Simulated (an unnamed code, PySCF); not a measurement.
Gas-phase reaction 2 R1 → P1 + P2, each structure at its B3LYP-D3(BJ)/def2-SVP stationary point, reached from a drawn start (curvature not checked).
P1, H2O (SMILES O) (charge 0, multiplicity 1):
```
atom   x (Å)    y (Å)    z (Å)
----  ------  -------  -------
O     0.0000   0.0000   0.4007
H     0.0000   0.7570  -0.2004
H     0.0000  -0.7570  -0.2004
```
R1, H4O4Si (SMILES O[Si](O)(O)O) (charge 0, multiplicity 1):
```xyz
9

Si     0.0000     0.0000     0.0000
O      0.9999     0.9821     0.8747
H      1.8247     0.5776     1.1682
O     -0.9999    -0.9821     0.8747
H     -1.8247    -0.5776     1.1682
O      0.9821    -0.9999    -0.8747
H      0.5776    -1.8247    -1.1682
O     -0.9821     0.9999    -0.8747
H     -0.5776     1.8247    -1.1682
```
P2: H6O7Si2 (SMILES O[Si](O)(O)O[Si](O)(O)O), charge 0, multiplicity 1.

| level | reaction energy (kcal/mol) |
|---|---|
| HF/cc-pV(T+d)Z | -2.15 |
| HF/cc-pV(Q+d)Z | -2.32 |
| SVWN5/def2-TZVPP | -4.94 |
| PBE/def2-TZVPP | -2.65 |
| PBE-D3(BJ)/def2-TZVPP | -4.16 |
| BLYP-D3(BJ)/def2-TZVPP | -5.15 |
| BLYP-D4/def2-TZVPP | -5.53 |
| r2SCAN-D3(BJ)/def2-TZVPP | -4.40 |
| B3LYP/def2-TZVPP | -2.49 |
| PBE0-D4/def2-TZVPP | -4.88 |
| MP2/cc-pV(D+d)Z | -5.76 |
| MP2/cc-pV(T+d)Z | -4.71 |
| SCS-MP2/cc-pV(D+d)Z | -5.33 |
| CCSD(T)/cc-pV(D+d)Z | -6.14 |

P less R. No zero-point or thermal terms. One arrangement of each flexible species, with no search for the lowest.

Cores are frozen in the correlated methods.

Run with the unnamed code with Gaussian orbitals; PySCF for the D3/D4 terms. No computed number here is a measurement.
